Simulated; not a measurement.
Species: Ts I. Configuration: [Rn] 5f14 6d10 7s2 7p5 (a chosen configuration; the ground configuration is not known). Calculated with a radial shooting solver on a logarithmic mesh with Libxc functionals: scalar-relativistic Kohn-Sham, r2SCAN, spin-polarised, spherical densities, finite nucleus; open shells are filled with parallel spins first (spin-orbit coupling, left out, can overturn this in heavy ions); meta-GGA in the generalised Kohn-Sham scheme; Fermi nuclear charge, rms radius 6.13 fm (estimated from 0.836 A^(1/3) + 0.57 fm).

Radial electron density D(r) = 4 pi r^2 rho(r):

```
   r/bohr * D(r) (the largest magnitude, 248, reaches the edge; | marks zero)
0.0008086 |                *
 0.001114 |                     *
 0.001533 |                           *
 0.002095 |                                 *
 0.002885 |                                      *
 0.003973 |                                         *
 0.005428 |                                         *
 0.007475 |                                     *
  0.01029 |                                  *
  0.01406 |                                    *
  0.01937 |                                             *
  0.02646 |                                                      *
  0.03644 |                                                  *
  0.05018 |                                           *
  0.06855 |                                                  *
   0.0944 |                                                     *
     0.13 |                                       *
   0.1776 |                                         *
   0.2446 |                                    *
   0.3368 |                  *
   0.4601 |                  *
   0.6337 |            *
   0.8727 |      *
    1.192 |   *
    1.642 | *
    2.261 |*
    3.089 *
    4.254 *
    5.858 *
    8.003 *
```

D(r) has 5 maxima, at r = 0.00448, 0.0287, 0.0851, 0.199, 0.453 bohr, and minima at 0.0112, 0.0514, 0.144, 0.371 bohr, inside which lie 1.76, 10.41, 30.25, 62.68 electrons.

Run time: the calculation behind this took 0.35 s (wall time) on one thread (processor not recorded).
